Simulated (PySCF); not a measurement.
1-fluoro-1-methoxycyclopropane (C₄H₇FO), SMILES O(C1(CC1)F)C.

Geometry: B3LYP-D3(BJ)/def2-SVP. One conformer was computed; it need not be the lowest.

Two levels are set side by side: PBE/def2-TZVP (PySCF) and r2SCAN/def2-TZVP (PySCF). Same geometry, gas phase. Differences are taken from unrounded values.

| quantity | PBE |
|---|---|
| orbital gap (eV) | 6.88 |
| highest occupied level (eV) | -6.25 |
| lowest empty level (eV) | 0.64 |
| dipole moment (D) | 1.55 |
| mean polarisability (bohr³) | 53.4 |

### Question
These are the PBE values. What does r2SCAN give? (An estimate is asked for; the answer gives what the named calculation found.)

### Answer

```csv
quantity,r2SCAN,PBE minus r2SCAN
orbital gap (eV),7.91,-1.03
highest occupied level (eV),-6.51,0.27
lowest empty level (eV),1.39,-0.76
dipole moment (D),1.61,-0.06
mean polarisability (bohr³),52.1,1.3
```

Rough cost on one machine, each run with all the roots and properties that it gave: r2SCAN against PBE about 4 times.
